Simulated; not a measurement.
Ideal-gas functions of C2H4Cl2Si (`Cl[Si]1(Cl)CC1`) at 400 K and 1 bar, from a frequency run at PBE0-D4/def2-TZVP.

Molar mass 127.05 g/mol, point group C2v (symmetry number 2), electronic degeneracy 1, moments of inertia 186.987, 222.511, 366.45 u Å². Harmonic wavenumbers (cm⁻¹, unscaled): 166, 175, 175, 240, 437, 575, 586, 708, 718, 741, 877, 960, 1001, 1036, 1178, 1404, 1419, 3134, 3136, 3209, 3223.

Use S(trans) = R[1.5 ln M + 2.5 ln T − 1.1517]; rotational temperatures θ = 24.2544 K / I; S(rot) = R[ln(√π/σ · √(T³/θAθBθC)) + 1.5]; for each mode x = 1.438777 ν̃/T, S = R[x/(eˣ − 1) − ln(1 − e⁻ˣ)] and H = RT x/(eˣ − 1); 1 cm⁻¹ = 0.0119627 kJ/mol; R = 8.31446 J/(mol·K).

Problem. By hand: the entropy, in J/(mol·K).

Solution. Translation 175.4. Rotation: θ = 0.1297, 0.109, 0.0662 K, giving 115.2. Vibration, mode by mode: 12.72, 12.30, 12.30, 9.79, 5.36, 3.61, 3.50, 2.48, 2.41, 2.26, 1.53, 1.21, 1.07, 0.97, 0.64, 0.32, 0.31, 0.00, 0.00, 0.00, 0.00, in all 72.8. Electronic 0.0. Sum 363.4 J/(mol·K).

Problem. By hand: H − E and G − E in kJ/mol, counted from the electronic energy.

Solution. Zero-point energy ½ × 25098 × 0.0119627 = 150.1; thermal vibration 16.6; translation, rotation and pV give 4 RT = 13.3. H − E = 180.0 kJ/mol, and G − E = 180.0 − 400 × 363.4/1000 = 34.6 kJ/mol.

Vibration gives 20 % of the entropy.

Wall times of runs on this molecule (9 atoms): PBE0-D4/def2-TZVP relaxation, 29 s; PBE0-D4/def2-TZVP vibrational analysis, 2.7 min. They ran on 4 threads of Arm Neoverse V1. The hosts were shared, and the program was a development build.
